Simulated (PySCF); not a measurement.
Isomers of C5H6F4Si, mass 170.017 u with the commonest isotopes. Computed with PBE0/pcSseg-1 in PySCF (dipole) on a GFN2-xTB geometry, gas phase. One conformer each, none proved a minimum here; rigid rotors.

Question: Order these by rotational constant A, smallest first.
A. `F[C@@H]1C=CC[Si@@H]1C(F)(F)F`
B. `[F:1][C:2]([F:3])=[C:4]([F:5])[C@@H:6]1[CH2:7][C@@H:8]([F:9])[SiH2:10]1` with C2–C4–C6–C7 -130°
C. `F/C=C1\C[C@H](C(F)(F)F)[SiH2]1`
D. `[CH2:1]=[CH:2][CH2:3][Si@@H:4]([F:5])[C:6]([F:7])=[C:8]([F:9])[F:10]` with C1–C2–C3–Si4 -106°, C2–C3–Si4–F5 -58°, C3–Si4–C6–F7 -134°
E. `[F:1][C@@H:2]1[CH:3]=[C:4]([C:5]([F:6])([F:7])[F:8])[CH2:9][SiH2:10]1` with F1–C2–C3–C4 -132°, C3–C4–C9–Si10 8°, C4–C9–Si10–C2 -10°, F1–C2–Si10–C9 131°
F. `F/C=C1/C[C@@H](C(F)(F)F)[SiH2]1`
G. `F[C@H]1[SiH2]CC=C1C(F)(F)F`

Answer: D (1276 MHz), A (1743 MHz), G (1969 MHz), E (2059 MHz), C (2122 MHz), B (2428 MHz), F (2485 MHz).

Question: Order these by radius of gyration √(Σ m r²/M), smallest first.
A. `F/C=C1/C[C@@H](C(F)(F)F)[SiH2]1`
B. `F[C@@H]1C=CC[Si@@H]1C(F)(F)F`
C. `[F:1][C:2]([F:3])=[C:4]([F:5])[C@@H:6]1[CH2:7][C@@H:8]([F:9])[SiH2:10]1` with C2–C4–C6–C7 -130°
D. `[CH2:1]=[CH:2][CH2:3][Si@@H:4]([F:5])[C:6]([F:7])=[C:8]([F:9])[F:10]` with C1–C2–C3–Si4 -106°, C2–C3–Si4–F5 -58°, C3–Si4–C6–F7 -134°
E. `F[C@H]1[SiH2]CC=C1C(F)(F)F`
F. `[F:1][CH2:2][C@@H:3]1[SiH2:4][C@@H:5]1[C:6]([F:7])=[C:8]([F:9])[F:10]` with F1–C2–C3–Si4 -97°, Si4–C5–C6–F7 -28°
G. `[F:1][C@@H:2]1[CH:3]=[C:4]([C:5]([F:6])([F:7])[F:8])[CH2:9][SiH2:10]1` with F1–C2–C3–C4 -132°, C3–C4–C9–Si10 8°, C4–C9–Si10–C2 -10°, F1–C2–Si10–C9 131°

Answer: B (2.129 Å), E (2.194 Å), D (2.238 Å), G (2.335 Å), A (2.377 Å), F (2.436 Å), C (2.472 Å).

Question: Order these by rotational constant B, largest first.
A. `[CH2:1]=[CH:2][CH2:3][Si@@H:4]([F:5])[C:6]([F:7])=[C:8]([F:9])[F:10]` with C1–C2–C3–Si4 -106°, C2–C3–Si4–F5 -58°, C3–Si4–C6–F7 -134°
B. `F/C=C1/C[C@@H](C(F)(F)F)[SiH2]1`
C. `[F:1][C:2]([F:3])=[C:4]([F:5])[C@@H:6]1[CH2:7][C@@H:8]([F:9])[SiH2:10]1` with C2–C4–C6–C7 -130°
D. `F[C@H]1[SiH2]CC=C1C(F)(F)F`
E. `[F:1][C@@H:2]1[CH:3]=[C:4]([C:5]([F:6])([F:7])[F:8])[CH2:9][SiH2:10]1` with F1–C2–C3–C4 -132°, C3–C4–C9–Si10 8°, C4–C9–Si10–C2 -10°, F1–C2–Si10–C9 131°
F. `F/C=C1\C[C@H](C(F)(F)F)[SiH2]1`

Answer: A (912.0 MHz), D (809.4 MHz), E (684.8 MHz), F (659.7 MHz), B (613.9 MHz), C (551.1 MHz).

```csv
SMILES,point group,Ia (u·Å²),Ib (u·Å²),Ic (u·Å²),κ,μa (D),μb (D),μc (D)
FC(F)=C(F)[C@@H]1C[C@@H](F)[SiH2]1,C1,208.12,917.06,952.00,-0.98,0.62,0.23,0.51
F/C=C1/C[C@@H](C(F)(F)F)[SiH2]1,C1,203.37,823.25,894.71,-0.95,1.31,0.60,1.63
C=CC[Si@@H](F)C(F)=C(F)F,C1,395.99,554.13,752.43,-0.20,0.87,1.51,1.64
F[C@@H]1C=CC[Si@@H]1C(F)(F)F,C1,289.88,562.72,689.02,-0.67,2.83,2.30,1.60
FC[C@@H]1[SiH2][C@@H]1C(F)=C(F)F,C1,290.95,824.47,903.02,-0.91,0.34,1.90,0.45
F[C@H]1[SiH2]CC=C1C(F)(F)F,C1,256.69,624.40,755.03,-0.78,3.37,2.37,0.69
F[C@@H]1C=C(C(F)(F)F)C[SiH2]1,C1,245.43,737.99,869.80,-0.86,1.57,1.66,1.08
F/C=C1\C[C@H](C(F)(F)F)[SiH2]1,C1,238.18,766.06,884.96,-0.89,1.60,2.04,0.91
```

Cost: 8 timed runs behind this (PBE0/pcSseg-1 NMR shielding; inputs of 16 atoms) took 69 to 84 s of wall time each (median 71 s), on one thread of Arm Neoverse N1. The hosts were shared with other jobs, which can slow a run.
